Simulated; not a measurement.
Born–Oppenheimer molecular dynamics of C2H11GaSi (15 atoms, charge 0, multiplicity 1). It starts at the highest image of a converged band. Of that band: The profile has 2 maxima (images 2, 5) with wells between them (image 3): this band takes more than one step, which may be the mechanism or a detour left from its start path. A vibrational analysis at the climbing image gives one clearly imaginary mode, 1039i cm⁻¹: a first-order saddle point.

These are results of an electronic-structure code, RKS PBE/def2-SVP, not measurements.

```yaml
ensemble: NVE (velocity Verlet)
time_step: 0.5 fs
steps_asked: 200
starting_velocities_drawn_for: 300 K
seed: 7478
```

Frames 1 fs apart, positions in Å, forces in eV/Å.

Velocities at 60 fs (Å/ps):

```
Ga 0.56 -3.93 0.60
H 8.94 51.11 13.97
C 2.12 -3.11 0.56
H -16.22 19.82 -6.88
H 10.06 9.82 10.26
C 3.51 6.79 -1.33
H -0.90 -7.69 -10.76
H 7.12 3.91 -1.31
H 12.18 -10.28 9.85
H -14.36 -32.09 6.08
Si -4.23 7.36 -3.85
H 2.67 -3.18 8.20
H -4.01 -25.99 -9.01
H 4.85 -27.82 7.80
H 1.91 45.60 46.88
```

```xyz
15
Properties=species:S:1:pos:R:3:forces:R:3 time_fs=60 energy_less_start_eV=-0.341 T=503
Ga -0.146 -0.316 -0.157 -0.11 0.58 -0.13
H 0.503 2.617 2.680 -0.06 -0.32 0.21
C 1.521 0.412 -1.011 -1.06 1.37 -0.52
H 1.688 -0.007 -2.034 0.21 -0.08 0.37
H 1.336 1.506 -1.145 -0.14 -0.22 -0.41
C 2.640 0.292 -0.015 0.80 -0.98 0.27
H 2.522 -0.660 0.528 0.33 -0.12 0.33
H 3.639 0.200 -0.478 0.21 0.29 -0.11
H 2.680 1.080 0.761 -0.12 0.20 -0.12
H -1.364 0.673 0.192 0.07 -0.24 -0.14
Si 0.325 -2.394 0.892 0.49 0.06 0.10
H 0.247 -3.677 0.152 -0.17 -0.32 -0.26
H 1.818 -2.174 1.155 -0.40 -0.35 0.21
H -0.397 -2.498 2.184 -0.11 -0.18 0.40
H 0.381 1.985 3.120 0.06 0.31 -0.22
15
Properties=species:S:1:pos:R:3:forces:R:3 time_fs=61 energy_less_start_eV=-0.310 T=485
Ga -0.145 -0.320 -0.156 -0.09 0.65 -0.17
H 0.511 2.666 2.695 -0.15 -0.76 0.55
C 1.523 0.409 -1.011 -1.17 1.85 -0.36
H 1.672 0.012 -2.039 0.31 -0.19 0.26
H 1.345 1.514 -1.137 -0.19 -0.44 -0.39
C 2.643 0.299 -0.016 0.91 -1.50 0.25
H 2.523 -0.668 0.518 0.40 0.10 0.23
H 3.647 0.205 -0.480 0.09 0.30 -0.07
H 2.691 1.071 0.770 -0.18 0.31 -0.08
H -1.378 0.640 0.198 0.04 -0.18 -0.15
Si 0.321 -2.386 0.888 0.38 -0.27 0.28
H 0.249 -3.681 0.159 -0.19 -0.24 -0.27
H 1.813 -2.201 1.147 -0.28 -0.27 0.24
H -0.393 -2.527 2.194 -0.03 -0.11 0.24
H 0.384 2.033 3.166 0.15 0.75 -0.56
15
Properties=species:S:1:pos:R:3:forces:R:3 time_fs=62 energy_less_start_eV=-0.289 T=472
Ga -0.145 -0.323 -0.155 -0.06 0.71 -0.21
H 0.518 2.708 2.716 -0.16 -0.79 0.61
C 1.523 0.408 -1.011 -1.20 2.14 -0.16
H 1.660 0.029 -2.042 0.39 -0.31 0.12
H 1.353 1.519 -1.132 -0.24 -0.52 -0.36
C 2.648 0.304 -0.017 0.99 -1.86 0.23
H 2.527 -0.675 0.511 0.45 0.29 0.14
H 3.656 0.213 -0.482 -0.03 0.30 -0.03
H 2.701 1.064 0.779 -0.23 0.35 -0.09
H -1.392 0.605 0.202 0.00 -0.11 -0.15
Si 0.317 -2.379 0.884 0.23 -0.66 0.47
H 0.249 -3.688 0.163 -0.22 -0.11 -0.25
H 1.804 -2.231 1.141 -0.14 -0.18 0.25
H -0.389 -2.556 2.206 0.05 -0.02 0.04
H 0.387 2.087 3.206 0.17 0.78 -0.62
15
Properties=species:S:1:pos:R:3:forces:R:3 time_fs=63 energy_less_start_eV=-0.285 T=470
Ga -0.144 -0.327 -0.155 -0.02 0.76 -0.26
H 0.524 2.743 2.742 -0.09 -0.43 0.35
C 1.523 0.409 -1.011 -1.16 2.19 0.05
H 1.652 0.044 -2.043 0.44 -0.40 0.00
H 1.358 1.518 -1.131 -0.29 -0.44 -0.34
C 2.653 0.307 -0.018 1.01 -2.00 0.22
H 2.536 -0.679 0.506 0.47 0.39 0.09
H 3.664 0.224 -0.485 -0.13 0.29 0.00
H 2.709 1.061 0.787 -0.26 0.33 -0.14
H -1.406 0.570 0.204 -0.04 -0.03 -0.15
Si 0.313 -2.372 0.881 0.08 -1.08 0.66
H 0.247 -3.696 0.165 -0.24 0.04 -0.22
H 1.794 -2.263 1.138 0.02 -0.10 0.27
H -0.384 -2.586 2.218 0.13 0.07 -0.16
H 0.393 2.149 3.240 0.09 0.42 -0.36
15
Properties=species:S:1:pos:R:3:forces:R:3 time_fs=64 energy_less_start_eV=-0.280 T=467
Ga -0.144 -0.331 -0.154 0.02 0.82 -0.31
H 0.529 2.773 2.771 0.05 0.19 -0.19
C 1.522 0.411 -1.011 -1.04 2.02 0.20
H 1.648 0.055 -2.045 0.46 -0.46 -0.04
H 1.360 1.514 -1.133 -0.34 -0.23 -0.31
C 2.660 0.309 -0.018 0.95 -1.91 0.21
H 2.550 -0.680 0.501 0.45 0.38 0.08
H 3.672 0.238 -0.488 -0.18 0.28 0.00
H 2.714 1.062 0.793 -0.29 0.25 -0.23
H -1.420 0.533 0.205 -0.09 0.04 -0.15
Si 0.309 -2.365 0.877 -0.04 -1.49 0.82
H 0.242 -3.704 0.165 -0.25 0.20 -0.18
H 1.785 -2.296 1.137 0.16 -0.03 0.27
H -0.378 -2.615 2.228 0.18 0.16 -0.34
H 0.399 2.215 3.271 -0.05 -0.20 0.18
15
Properties=species:S:1:pos:R:3:forces:R:3 time_fs=65 energy_less_start_eV=-0.267 T=459
Ga -0.143 -0.334 -0.154 0.05 0.88 -0.37
H 0.534 2.806 2.799 0.18 0.71 -0.69
C 1.520 0.415 -1.011 -0.86 1.65 0.27
H 1.648 0.061 -2.047 0.44 -0.48 0.00
H 1.359 1.507 -1.138 -0.38 0.07 -0.29
C 2.667 0.310 -0.019 0.82 -1.61 0.18
H 2.567 -0.677 0.497 0.41 0.25 0.12
H 3.678 0.254 -0.490 -0.16 0.26 -0.02
H 2.716 1.064 0.797 -0.29 0.15 -0.32
H -1.435 0.497 0.205 -0.13 0.09 -0.16
Si 0.305 -2.359 0.874 -0.09 -1.86 0.95
H 0.235 -3.709 0.164 -0.27 0.33 -0.16
H 1.777 -2.329 1.139 0.26 0.03 0.26
H -0.371 -2.643 2.236 0.19 0.24 -0.46
H 0.405 2.279 3.304 -0.17 -0.72 0.68
15
Properties=species:S:1:pos:R:3:forces:R:3 time_fs=66 energy_less_start_eV=-0.273 T=463
Ga -0.143 -0.338 -0.153 0.07 0.94 -0.42
H 0.541 2.845 2.820 0.18 0.69 -0.72
C 1.517 0.420 -1.010 -0.64 1.18 0.28
H 1.653 0.063 -2.049 0.39 -0.46 0.12
H 1.355 1.501 -1.146 -0.39 0.38 -0.27
C 2.674 0.309 -0.019 0.61 -1.18 0.11
H 2.589 -0.672 0.494 0.34 0.04 0.18
H 3.682 0.273 -0.493 -0.11 0.24 -0.07
H 2.716 1.068 0.798 -0.28 0.05 -0.38
H -1.451 0.463 0.203 -0.15 0.14 -0.16
Si 0.301 -2.354 0.872 -0.05 -2.16 1.06
H 0.226 -3.712 0.160 -0.28 0.43 -0.14
H 1.771 -2.362 1.143 0.30 0.08 0.24
H -0.362 -2.668 2.239 0.18 0.31 -0.52
H 0.409 2.336 3.343 -0.18 -0.70 0.71
15
Properties=species:S:1:pos:R:3:forces:R:3 time_fs=67 energy_less_start_eV=-0.298 T=478
Ga -0.142 -0.341 -0.153 0.07 1.02 -0.46
H 0.549 2.889 2.835 0.05 0.18 -0.21
C 1.514 0.427 -1.010 -0.40 0.74 0.23
H 1.661 0.060 -2.050 0.31 -0.41 0.27
H 1.347 1.498 -1.156 -0.36 0.59 -0.23
C 2.682 0.308 -0.019 0.36 -0.68 -0.01
H 2.614 -0.666 0.493 0.26 -0.19 0.24
H 3.685 0.294 -0.497 -0.03 0.22 -0.13
H 2.713 1.073 0.796 -0.25 -0.02 -0.39
H -1.468 0.429 0.199 -0.15 0.17 -0.17
Si 0.297 -2.349 0.869 0.08 -2.39 1.13
H 0.214 -3.710 0.156 -0.28 0.48 -0.15
H 1.768 -2.394 1.150 0.27 0.13 0.19
H -0.351 -2.691 2.237 0.12 0.36 -0.52
H 0.411 2.387 3.389 -0.05 -0.19 0.20
15
Properties=species:S:1:pos:R:3:forces:R:3 time_fs=68 energy_less_start_eV=-0.314 T=487
Ga -0.141 -0.344 -0.153 0.04 1.09 -0.49
H 0.558 2.936 2.848 -0.10 -0.35 0.40
C 1.511 0.434 -1.009 -0.18 0.43 0.17
H 1.672 0.053 -2.048 0.21 -0.33 0.40
H 1.335 1.501 -1.169 -0.29 0.60 -0.18
C 2.691 0.305 -0.020 0.09 -0.24 -0.14
H 2.641 -0.662 0.494 0.18 -0.36 0.27
H 3.688 0.318 -0.502 0.04 0.19 -0.17
H 2.708 1.077 0.789 -0.20 -0.05 -0.35
H -1.487 0.397 0.194 -0.12 0.18 -0.19
Si 0.293 -2.345 0.867 0.29 -2.55 1.17
H 0.200 -3.704 0.150 -0.28 0.49 -0.17
H 1.768 -2.425 1.159 0.18 0.18 0.13
H -0.339 -2.709 2.230 0.04 0.39 -0.44
H 0.413 2.436 3.436 0.10 0.34 -0.41
15
Properties=species:S:1:pos:R:3:forces:R:3 time_fs=69 energy_less_start_eV=-0.323 T=493
Ga -0.141 -0.347 -0.153 0.00 1.17 -0.52
H 0.566 2.980 2.864 -0.19 -0.62 0.77
C 1.507 0.441 -1.008 0.00 0.28 0.12
H 1.685 0.044 -2.042 0.10 -0.25 0.48
H 1.321 1.510 -1.183 -0.18 0.42 -0.10
C 2.699 0.303 -0.020 -0.14 0.07 -0.28
H 2.670 -0.661 0.498 0.11 -0.41 0.23
H 3.691 0.343 -0.508 0.06 0.15 -0.19
H 2.700 1.081 0.780 -0.14 -0.05 -0.24
H -1.508 0.367 0.187 -0.07 0.18 -0.21
Si 0.289 -2.342 0.866 0.55 -2.62 1.17
H 0.182 -3.693 0.142 -0.28 0.45 -0.21
H 1.769 -2.454 1.168 0.06 0.22 0.06
H -0.326 -2.724 2.219 -0.06 0.39 -0.31
H 0.416 2.488 3.479 0.19 0.62 -0.78
15
Properties=species:S:1:pos:R:3:forces:R:3 time_fs=70 energy_less_start_eV=-0.340 T=503
Ga -0.140 -0.350 -0.152 -0.06 1.25 -0.54
H 0.573 3.018 2.888 -0.18 -0.57 0.75
C 1.504 0.449 -1.007 0.13 0.26 0.10
H 1.699 0.032 -2.032 -0.01 -0.17 0.48
H 1.305 1.522 -1.199 -0.03 0.10 -0.01
C 2.707 0.300 -0.021 -0.32 0.24 -0.38
H 2.700 -0.665 0.504 0.04 -0.31 0.11
H 3.695 0.369 -0.517 0.03 0.11 -0.18
H 2.692 1.084 0.768 -0.08 -0.02 -0.09
H -1.528 0.338 0.178 0.00 0.17 -0.23
Si 0.286 -2.340 0.864 0.82 -2.61 1.12
H 0.162 -3.677 0.132 -0.27 0.37 -0.26
H 1.771 -2.482 1.179 -0.07 0.25 -0.01
H -0.314 -2.736 2.205 -0.19 0.37 -0.12
H 0.421 2.546 3.516 0.18 0.56 -0.76
15
Properties=species:S:1:pos:R:3:forces:R:3 time_fs=71 energy_less_start_eV=-0.352 T=509
Ga -0.140 -0.352 -0.152 -0.13 1.32 -0.54
H 0.577 3.050 2.918 -0.08 -0.23 0.31
C 1.500 0.456 -1.006 0.23 0.26 0.13
H 1.713 0.018 -2.017 -0.11 -0.12 0.40
H 1.289 1.535 -1.214 0.13 -0.23 0.09
C 2.715 0.298 -0.022 -0.42 0.31 -0.46
H 2.730 -0.671 0.511 -0.02 -0.10 -0.06
H 3.699 0.397 -0.527 -0.05 0.06 -0.13
H 2.682 1.088 0.755 -0.01 0.02 0.07
H -1.549 0.311 0.167 0.07 0.16 -0.25
Si 0.282 -2.339 0.864 1.08 -2.54 1.05
H 0.140 -3.659 0.120 -0.26 0.26 -0.32
H 1.772 -2.506 1.189 -0.18 0.28 -0.08
H -0.304 -2.744 2.191 -0.32 0.32 0.10
H 0.427 2.610 3.545 0.08 0.22 -0.32
```

Of the whole run (100 fs, mean temperature of the second half 512 K): The conserved energy stayed within 0.082 meV per atom of its start (net change 0.037 meV per atom), so the integration is sound. The kinetic energy rose, since the run started high on the potential surface and went downhill. It ends in pieces (C2H9GaSi + H2), so much of that is their flight and rotation, not heat. A run of 0.1 ps of so small a system gives no equilibrium averages. The orbitals stay closed-shell, which can raise the energy where a bond breaks towards radicals; this wasn't checked here.

Time of the run: 3.6 min on 4 threads of AMD EPYC 9B14 (Zen 4), with other jobs on the host, peak memory 0.22 GiB.
